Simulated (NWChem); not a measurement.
```tsv
	SMILES	formula	geometry optimised at
A	NB(O)O	BNH4O2	B3LYP/6-31G* (spherical d)
B	FB(F)Br	BBrF2	PBE0/def2-SVP
C	[CH3][GeH]	CH4Ge, singlet	PBE-D3(BJ)/def2-SVP
D	[I][PbH]	PbHI, singlet	PBE-D3(BJ)/def2-SVP
```

Task: Rank by dipole moment, lowest first, as NWChem gives it at PBE/def2-TZVP; def2 core potentials past Kr. Flexible species stand in one conformer each, which need not be the lowest.

Result: B (0.24 D), C (0.70 D), A (1.13 D), D (3.31 D)
